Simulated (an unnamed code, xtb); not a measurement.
# Ranking isomers of C5H5BF2

5 gas-phase structures of C5H5BF2, from a drawn sample of its isomers (lower ones may exist). Each was relaxed with GFN2-xTB; where two conformers were screened, the lower at r2SCAN-D4/def2-SVP is listed:

A. `C=C(C)C#CB(F)F`, a singlet
B. `FBC1=CCC(F)=C1`, a singlet
C. `CC#C/C=C/B(F)F`, a singlet
D. `C=C1C=C(B(F)F)C1`, a singlet
E. `FB(F)C1C=CC=C1`, a singlet

Q: Estimate their order in r2SCAN-D4/def2-SVP energy at these geometries, lowest first.

A: Calculated order at r2SCAN-D4/def2-SVP: E (0.0), D (102.0), A (107.0), C (111.2), B (212.3) kJ/mol.

Energies above the lowest of each column, in kJ/mol; the last columns are at B3LYP-D3(BJ)/def2-SVP geometries and were run for some of them only (a dash: not run or not comparable):

| structure | GFN2-xTB | HF/STO-3G | r2SCAN-D4/def2-SVP | B3LYP-D3(BJ)/def2-SVP | CCSD(T)/def2-SVP + ΔMP2/def2-TZVPP |
| --- | --- | --- | --- | --- | --- |
| E | 0.0 | 0.0 | 0.0 | 0.0 | 0.0 |
| D | 92.7 | 121.8 | 102.0 | 98.7 | 103.1 |
| A | 104.7 | 124.7 | 107.0 | 94.5 | 91.8 |
| C | 106.9 | 143.4 | 111.2 | – | – |
| B | 113.5 | 162.8 | 212.3 | – | – |

Every level run on E puts it lowest or level with the lowest. CCSD(T)/def2-SVP + ΔMP2/def2-TZVPP orders those it was run on as E (0.0), A (91.8), D (103.1) kJ/mol. Flexible structures stand in one conformer each, not always the lowest. Frequencies (GFN2-xTB) were run for A, D, E alone. ΔMP2 is the change of the MP2 energy from the smaller to the larger basis.

Over these structures GFN2-xTB departs from r2SCAN-D4/def2-SVP by 30.3 kJ/mol on average once a common shift is removed. The r2SCAN-D4/def2-SVP energy: about 1.7 s on a shared host. (unnamed code, xtb 6.7.1.)

Hardware used for the timed runs behind this: 4 threads of Arm Neoverse V1. The machines were shared with other jobs. The unnamed code was a development build.
